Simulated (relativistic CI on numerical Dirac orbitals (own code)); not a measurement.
**Forbidden transitions in Ac XXXIV**

Method of calculation: Dirac-Coulomb-Breit CI, KLI orbitals optimised for each configuration, a model potential for QED, unscaled Slater integrals (own radial code, finite nucleus).

Configuration list (outside the closed core [Ar] 3d10): 4s²4p⁶4d¹⁰4f¹⁰, 4s²4p⁶4d¹⁰4f⁹5s, 4s²4p⁶4d⁹4f¹¹, 4s²4p⁶4d¹⁰4f⁸5s², 4s²4p⁶4d⁸4f¹², 4s²4p⁶4d¹⁰4f⁹5p, 4s²4p⁶4d¹⁰4f⁸5s5p, 4s²4p⁵4d¹⁰4f¹¹, 4s²4p⁶4d⁹4f¹⁰5s, 4s4p⁶4d¹⁰4f¹¹, 4s²4p⁴4d¹⁰4f¹², 4s²4p⁶4d¹⁰4f⁹6s, 4p⁶4d¹⁰4f¹², 4s4p⁶4d⁹4f¹², 4s4p⁵4d¹⁰4f¹². Levels of other configurations are missing.

```
λ vac (Å)                    Lower                    Upper  Type   A (s⁻¹)        gf  Branching (%)
   736.01   4s²4p⁶4d¹⁰4f¹⁰ ⁵I8 [1]  4s²4p⁶4d¹⁰4f¹⁰ ³K7 [18]    M1  1.58e+03  1.92e-06           42.7
   788.29   4s²4p⁶4d¹⁰4f¹⁰ ⁵I8 [1]  4s²4p⁶4d¹⁰4f¹⁰ ³L9 [16]    M1  1.15e+03  2.04e-06           90.1
   848.67   4s²4p⁶4d¹⁰4f¹⁰ ³G5 [2]  4s²4p⁶4d¹⁰4f¹⁰ ¹H5 [23]    M1  3.42e+03  4.07e-06           54.2
   854.55   4s²4p⁶4d¹⁰4f¹⁰ ⁵I7 [5]  4s²4p⁶4d¹⁰4f¹⁰ ¹K7 [33]    M1  2.80e+03  4.59e-06           40.6
   892.96   4s²4p⁶4d¹⁰4f¹⁰ ³H6 [4]  4s²4p⁶4d¹⁰4f¹⁰ ³I6 [30]    M1  5.02e+03  7.81e-06           79.0
   902.29   4s²4p⁶4d¹⁰4f¹⁰ ³G5 [2]  4s²4p⁶4d¹⁰4f¹⁰ ³K6 [22]    M1  8.92e+02  1.42e-06           11.8
   1013.8   4s²4p⁶4d¹⁰4f¹⁰ ⁵I8 [1]   4s²4p⁶4d¹⁰4f¹⁰ ⁵I8 [8]    M1  1.00e+04  2.62e-05           98.9
   1042.2   4s²4p⁶4d¹⁰4f¹⁰ ⁵I7 [5]  4s²4p⁶4d¹⁰4f¹⁰ ³H6 [26]    M1  1.64e+04  3.47e-05           89.6
   1159.7   4s²4p⁶4d¹⁰4f¹⁰ ⁵I7 [5]  4s²4p⁶4d¹⁰4f¹⁰ ³K6 [22]    M1  6.06e+03  1.59e-05           80.3
   1160.4   4s²4p⁶4d¹⁰4f¹⁰ ⁵I8 [8]  4s²4p⁶4d¹⁰4f¹⁰ ¹K7 [33]    M1  3.34e+03  1.01e-05           48.6
   1268.1  4s²4p⁶4d¹⁰4f¹⁰ ⁵S2 [10]  4s²4p⁶4d¹⁰4f¹⁰ ³P1 [32]    M1  6.96e+03  5.03e-06           75.3
   1270.8   4s²4p⁶4d¹⁰4f¹⁰ ³F4 [7]  4s²4p⁶4d¹⁰4f¹⁰ ⁵D3 [25]    M1  3.32e+03  5.62e-06           52.2
   1271.3  4s²4p⁶4d¹⁰4f¹⁰ ³G4 [11]  4s²4p⁶4d¹⁰4f¹⁰ ³G3 [34]    M1  9.53e+03  1.62e-05           83.7
   1327.8   4s²4p⁶4d¹⁰4f¹⁰ ³D2 [3]  4s²4p⁶4d¹⁰4f¹⁰ ³F2 [15]    M1  5.56e+03  7.35e-06           98.1
   1330.7   4s²4p⁶4d¹⁰4f¹⁰ ⁵F5 [9]  4s²4p⁶4d¹⁰4f¹⁰ ⁵G5 [31]    M1  4.94e+03  1.44e-05           31.7
   1440.3   4s²4p⁶4d¹⁰4f¹⁰ ³G5 [2]  4s²4p⁶4d¹⁰4f¹⁰ ⁵G6 [12]    M1  1.60e+03  6.46e-06           33.3
   1450.4   4s²4p⁶4d¹⁰4f¹⁰ ³D2 [3]  4s²4p⁶4d¹⁰4f¹⁰ ³D1 [14]    M1  7.87e+03  7.44e-06           99.7
   1463.6   4s²4p⁶4d¹⁰4f¹⁰ ³G5 [2]  4s²4p⁶4d¹⁰4f¹⁰ ³G4 [11]    M1  9.03e+03  2.61e-05           96.1
   1468.9   4s²4p⁶4d¹⁰4f¹⁰ ⁵I7 [5]  4s²4p⁶4d¹⁰4f¹⁰ ³K7 [18]    M1  9.50e+02  4.61e-06           25.7
   1475.2   4s²4p⁶4d¹⁰4f¹⁰ ⁵I8 [1]   4s²4p⁶4d¹⁰4f¹⁰ ⁵I7 [5]    M1  1.18e+04  5.76e-05          100.0
   1476.5  4s²4p⁶4d¹⁰4f¹⁰ ⁵G6 [12]  4s²4p⁶4d¹⁰4f¹⁰ ⁵G5 [31]    M1  8.99e+03  3.23e-05           57.6
   1479.8   4s²4p⁶4d¹⁰4f¹⁰ ³D2 [3]  4s²4p⁶4d¹⁰4f¹⁰ ⁵F3 [13]    M1  3.53e+03  8.11e-06           71.3
   1520.9   4s²4p⁶4d¹⁰4f¹⁰ ³F4 [6]  4s²4p⁶4d¹⁰4f¹⁰ ³F3 [20]    M1  4.31e+03  1.05e-05           57.3
   1524.1   4s²4p⁶4d¹⁰4f¹⁰ ³H6 [4]  4s²4p⁶4d¹⁰4f¹⁰ ⁵G5 [17]    M1  4.26e+03  1.63e-05           66.6
   1612.7   4s²4p⁶4d¹⁰4f¹⁰ ³G5 [2]   4s²4p⁶4d¹⁰4f¹⁰ ⁵F5 [9]    M1  3.47e+03  1.49e-05           63.5
   1711.2   4s²4p⁶4d¹⁰4f¹⁰ ³F4 [7]  4s²4p⁶4d¹⁰4f¹⁰ ³F3 [20]    M1  2.15e+03  6.62e-06           28.7
   1746.3   4s²4p⁶4d¹⁰4f¹⁰ ³F4 [7]  4s²4p⁶4d¹⁰4f¹⁰ ⁵D4 [19]    M1  3.96e+03  1.63e-05           65.6
   2023.1   4s²4p⁶4d¹⁰4f¹⁰ ³H6 [4]  4s²4p⁶4d¹⁰4f¹⁰ ⁵G6 [12]    M1  1.02e+03  8.10e-06           21.2
   2230.7   4s²4p⁶4d¹⁰4f¹⁰ ⁵I7 [5]  4s²4p⁶4d¹⁰4f¹⁰ ⁵G6 [12]    M1  2.17e+03  2.11e-05           45.3
   2380.5   4s²4p⁶4d¹⁰4f¹⁰ ³H6 [4]   4s²4p⁶4d¹⁰4f¹⁰ ⁵F5 [9]    M1  1.78e+03  1.66e-05           32.6
```

Terms are leading LS components. Brackets give the number of a level in order of energy, since labels repeat. The list gives strong lines, with weight on those to low levels, among the lowest 400 of 9409 levels, so that lines to higher ones, which can be the strongest, are missing. Levels whose partners in the same complex of configurations lie outside the list can be far off, and so can their lines. Rates are taken at the computed energies, electric ones in the length gauge.

At this charge energies of transitions that change n are usually good to better than 1 %, and those within a shell (Δn = 0) to a few per cent. Terms inside the open d or f shell come out 10 to 20 % too wide with unscaled integrals.

(1) From the table, what is the radiative lifetime of 4s²4p⁶4d¹⁰4f¹⁰ ⁵G6?

## Answers

(1) The listed rates from this level add up to about 4.79e+03 s⁻¹, 100 % of its decay; with all channels τ = 2.09e-04 s.

LS names give the leading component of a level, which can be under half, so a name can repeat, a term be missing and a line seem to break the LS rules.

Timing: the run behind this took 16 s on one thread (processor not recorded).
